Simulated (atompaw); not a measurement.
**Pseudopotential generation for C (Z = 6): PAW (atompaw), PBE, scalar-relativistic.**

* Element: C
* Generator: atompaw 4.2.0.5
* Type: PAW
* Functional: PBE
* Relativity: scalar-relativistic
* Frozen core: [He]
* Valence charge: 4
* Reference configuration: 2s1.75 2p2.25
* Partial waves: 2s (bound): rc 2.40 bohr; 2s channel at 0.2 Ry: rc 1.40 bohr; 2p (bound): rc 2.40 bohr; 2p channel at 0.25 Ry: rc 2.40 bohr
* Local potential: bessel scheme, radius 2.35 bohr
* Core correction: smooth core density matched at 2.35 bohr
* Augmentation charge: sinc compensation charge, radius 1.95 bohr; PAW radius 2.40 bohr; waves and projectors: custom rrkj vanderbiltortho

All-electron outer shells of the reference configuration (PBE, scalar-relativistic, ld1.x):

```json
{"shell": "1s", "level (eV)": "-273.63", "outermost node (bohr)": "–", "outermost maximum (bohr)": "0.17"}
{"shell": "2s", "level (eV)": "-13.87", "outermost node (bohr)": "0.38", "outermost maximum (bohr)": "1.22"}
{"shell": "2p", "level (eV)": "-5.40", "outermost node (bohr)": "–", "outermost maximum (bohr)": "1.20"}
```

(1) Estimate the cutoffs (Ry, on a coarse ladder) from which the occupation-weighted sum of valence levels, in a spherical-Bessel basis at the reference potential, stays within 10 and 1 mRy of its value at 400 Ry.

(2) What does a ghost test show?

(3) Is the overlap operator S = 1 + Σ q|β⟩⟨β| positive definite (Bessel basis up to 400 Ry)?

(4) Which valence shell sets the plane-wave cutoff?

## Answers

(1) 10 Ry and 15 Ry.

(2) No extra level below or beside the all-electron valence levels (s, p, d, f tested).

(3) Yes: its lowest eigenvalue is 0.58 (s channel).

(4) 2p: its level needs 12 Ry to come within 1 mRy, against 8 Ry for 2s.

The atompaw run behind this took 1.3 s of wall time on one thread (processor not recorded).
